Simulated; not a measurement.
`C[O][AlH][SeH]` + `FCO[SiH3]` → `FCO[SiH2][SeH]` + `C[O][AlH2]`  (formal exchange of groups at the Se–Al bond)

Isolated molecules relaxed with PBE0-D4/def2-TZVP; ΔE leaves out vibrations. CBS: MP2 limit from def2 TZ/QZ plus the TZ coupled-cluster correction, frozen cores. Functionals use def2-TZVPP. For Se outer-core shells are correlated without core-valence functions, which leaves a few kJ/mol of doubt a bond. Scalar relativity is left out up to krypton. One conformer a species, not always the lowest.

`C[O][AlH][SeH]`:

Z-matrix (Å, degrees):
```
C
O 1 1.395
H 1 1.095 2 110.1
H 1 1.098 2 112.7 3 120.6
H 1 1.095 2 110.0 3 -119.0
Al 2 1.679 1 138.3 3 -118.2
Se 6 2.320 2 120.8 1 0.2
H 6 1.570 2 118.8 1 -179.8
H 7 1.470 6 91.8 2 0.2
```

`FCO[SiH3]`:

```xyz
9

F    -0.940    1.130    1.320
C    -1.278    0.412    0.193
O    -0.439   -0.659    0.036
Si    1.192   -0.526   -0.236
H    -2.297    0.041    0.331
H    -1.217    1.108   -0.653
H     1.437    0.597   -1.181
H     1.603   -1.817   -0.833
H     1.938   -0.285    1.022
```

`FCO[SiH2][SeH]`:

```xyz
10

F    -0.101    2.158   -0.642
C     0.873    1.287   -0.213
O     0.381    0.468    0.774
Si   -0.868   -0.602    0.602
Se   -0.647   -1.915   -1.241
H     1.689    1.880    0.208
H     1.197    0.713   -1.088
H    -0.828   -1.402    1.842
H    -2.165    0.085    0.414
H     0.469   -2.672   -0.656
```

`C[O][AlH2]`:

Z-matrix (Å, degrees):
```
C
O 1 1.397
H 1 1.098 2 112.6
H 1 1.095 2 110.1 3 120.6
H 1 1.095 2 110.1 3 -120.6
Al 2 1.686 1 134.1 3 0.5
H 6 1.585 2 118.7 1 -0.0
H 6 1.577 2 116.3 1 -180.0
```

```json
{"level": "PBE-D4", "ΔE (kcal/mol)": "11.6"}
{"level": "CCSD/def2-TZVPP", "ΔE (kcal/mol)": "13.4"}
```

Problem. What does CCSD(T)/CBS give? (An estimate is asked.)

Solution. Computed: +12.8 kcal/mol. The listed levels differ from it by -1.2, 0.6 kcal/mol.

Largest T1 diagnostic among the species: 0.012.

The D4 term adds −0.8 kcal/mol with B3LYP and −0.4 kcal/mol with PBE0; it sums over pairs of atoms, weighted by their polarisabilities, and B3LYP, whose exchange is more repulsive, gets the larger term. In def2-TZVPP, CCSD(T) changes the Hartree–Fock value by −1.4 kcal/mol (the triples alone add −0.2 kcal/mol) and MP2 changes it by −1.6 kcal/mol.

B3LYP here is the variant with VWN-RPA as its local correlation; programs differ in this.

CCSD(T)/CBS has its own doubt, a few kJ/mol and more with outer-core shells, so smaller differences from it don't rank the levels.

Wall times of runs on species here (8 to 10 atoms): PBE-D4/def2-TZVPP single point (4 runs), 0.85 to 2.9 s each; PBE0-D4/def2-TZVPP single point (4 runs), 0.9 to 3.3 s each; PBE0-D4/def2-TZVP relaxation (4 runs), 7 to 45 s each; PBE0-D4/def2-TZVP vibrational analysis (2 runs), 27 s to 2 min each; CCSD(T)/def2-TZVPP single point (4 runs), 10 s to 2.4 min each. They ran on 2 to 4 threads of various Arm Neoverse and Intel Xeon processors. The hosts were shared with other jobs. The program was a development build.
